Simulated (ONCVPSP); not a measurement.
How hard is this Ac ONCV potential?

Ac (Z = 89), optimised norm-conserving Vanderbilt (ONCV), made with ONCVPSP 4.0.1 (PBE, fully relativistic). Core [Xe] 4f14 5d10, reference 6s2 6p6 6d1.5 7s1.5. Waves: 6s+7s: rc 2.85 bohr, ncon 4, nbas 8, qcut 3.6 1/bohr, 2 projectors; 6p: rc 3.15 bohr, ncon 3, nbas 7, qcut 3.7 1/bohr, 3 projectors, debl 0.7 Ha; 6d: rc 3.00 bohr, ncon 3, nbas 7, qcut 2.8 1/bohr, 1 projector; f scattering state at 0.15 Ha: rc 2.85 bohr, ncon 4, nbas 9, qcut 4.1 1/bohr, 2 projectors, debl 2.3 Ha. Local part: polynomial inside 2.60 bohr (lpopt 5, dvloc0 0 Ha). Core correction: Teter function, fcfact 2.5, rcfact 1.35.

Open shells are filled in proportion to 2j + 1.

**Question.** For each optimised wave give the share of its norm inside rc, the residual kinetic energy above qcut (Ha) and the cutoffs (Ha) for errors of 10, 1, 0.1 and 0.01 mHa per electron.

**Answer.**

```tsv
wave	norm inside rc	residual KE	10 mHa	1 mHa	0.1 mHa	0.01 mHa
6s	0.981	3.5e-05	1.8	3.8	5.7	17.0
7s	0.124	1.0e-04	1.7	4.6	6.9	23.4
6p j=3/2	0.928	5.9e-07	2.8	3.8	4.6	5.3
p projector 2 j=3/2	0.101	3.6e-06	2.3	3.3	4.0	5.6
p projector 3 j=3/2	0.208	4.9e-05	2.8	3.7	5.9	10.8
6p j=1/2	0.970	2.3e-06	3.6	4.8	5.6	6.7
p projector 2 j=1/2	0.131	1.1e-06	3.0	4.2	5.1	6.0
p projector 3 j=1/2	0.249	1.4e-05	3.6	4.8	5.6	8.0
6d j=5/2	0.383	3.3e-04	2.4	3.5	5.1	17.5
6d j=3/2	0.436	6.4e-04	2.6	3.8	7.6	20.2
f projector 1 j=7/2	0.087	2.2e-03	6.9	12.2	40.8	47.6
f projector 2 j=7/2	0.220	2.7e-01	45.2	54.3	66.1	91.8
f projector 1 j=5/2	0.805	1.3e-02	9.4	37.6	44.5	64.8
f projector 2 j=5/2	0.220	2.8e-01	45.3	53.6	67.7	97.2
```

The occupied waves need 4.8 Ha and 7.6 Ha for 1 and 0.1 mHa. The cutoffs count occupied waves only; projector 2 of the f channel, the hardest unoccupied one, needs 54 Ha at the loose tolerance.

Cost: the ONCVPSP run behind this took 12 s on one thread (processor not recorded).
